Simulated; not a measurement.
Input (HF/def2-QZVPPD):
A basis named .json is the Basis Set Exchange file of that set.

Input:
```yaml
crystal:
  periodic: [false, false, false]
  atoms:
    - {symbol: Ge, position_ang: [-0.00516926, 0.00502527, 0.57294344]}
    - {symbol: Cl, position_ang: [1.21986904, 1.42802193, -0.54084538]}
    - {symbol: Cl, position_ang: [-1.21013866, -1.43748127, -0.53763638]}
basis:
  gaussian:
    orbitals: def2-QZVPPD.json
hamiltonian:
  xc: hf
total_charge: -1
magnetization: {spin_polarized: true, initial_magnetization: 1}
```

End of the output:

```
integrals: 0.25 GiB planned
1632 factors; their error is unknown
mean field: 1.80 GiB planned
mean field evaluation 1: about -81484.5939 eV, gradient 1.3e1 eV
mean field evaluation 2: about -81485.4274 eV, gradient 7.8e0 eV
mean field evaluation 4: about -81485.7252 eV, gradient 1.1e0 eV
mean field evaluation 8: about -81485.7664 eV, gradient 1.1e-1 eV
mean field evaluation 16: about -81486.4514 eV, gradient 1.4e-5 eV
mean field -81486.45140736 eV, -2994.5718557200 hartree, gradient 1.4e-5 eV, S^2 0.782863; 0 other end points of the search recorded, 0 dependent functions left out
reference -81486.45140736 eV, -2994.5718557200 hartree; 34, 33 occupied and 219, 220 virtual orbitals, 1632 factors
Total energy: -81486.45140736 eV, -2994.5718557200 hartree
```

This state (charge -1, doublet) is run at the relaxed geometry of the species with charge 0 and multiplicity 3.
